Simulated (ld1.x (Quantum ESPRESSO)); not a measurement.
**Pseudopotential generation for Ti: ultrasoft, LDA (PZ), scalar-relativistic.**

titanium (Ti), ultrasoft, made with ld1.x (Quantum ESPRESSO) 7.5 (LDA (PZ), scalar-relativistic). Core [Ar], reference 3d2 4s2 4p0. Waves: 4s (bound): rcut 2.15, rcutus 2.55 bohr; 4s channel at 1.15 Ry: rcut 2.15, rcutus 2.55 bohr; 4p (bound, empty): rcut 3.75, rcutus 4.10 bohr; 4p channel at 3.15 Ry: rcut 3.75, rcutus 4.10 bohr; 3d (bound): rcut 1.10, rcutus 1.35 bohr; 3d channel at 2.1 Ry: rcut 1.10, rcutus 1.35 bohr. Local part: all-electron potential smoothed inside 3.80 bohr (lloc = -2). Core correction: a·sin(br)/r model core inside 1.00 bohr. Augmentation charge: built from norm-conserving waves at rcut, not smoothed further.

All-electron outer shells of the reference configuration (LDA (PZ), scalar-relativistic, ld1.x):

```json
{"shell": "3s", "level (eV)": "-62.26", "outermost node (bohr)": "0.40", "outermost maximum (bohr)": "0.87"}
{"shell": "3p", "level (eV)": "-38.78", "outermost node (bohr)": "0.37", "outermost maximum (bohr)": "0.90"}
{"shell": "4s", "level (eV)": "-4.60", "outermost node (bohr)": "1.25", "outermost maximum (bohr)": "2.88"}
{"shell": "3d", "level (eV)": "-4.46", "outermost node (bohr)": "–", "outermost maximum (bohr)": "0.97"}
{"shell": "4p", "level (eV)": "-1.54", "outermost node (bohr)": "1.39", "outermost maximum (bohr)": "3.80"}
```

Is a potential produced?

No. ld1.x (Quantum ESPRESSO) 7.5 stopped with "run_pseudo: Errors in PS-KS equation": the pseudo-atom solver did not find the valence states with the expected number of nodes, which is the usual sign of a ghost state. Before that it printed "Warning: n=1, l=0 expected 0 nodes, found 1".

The calculation behind this lasted 0.52 s of wall time on one thread (processor not recorded).
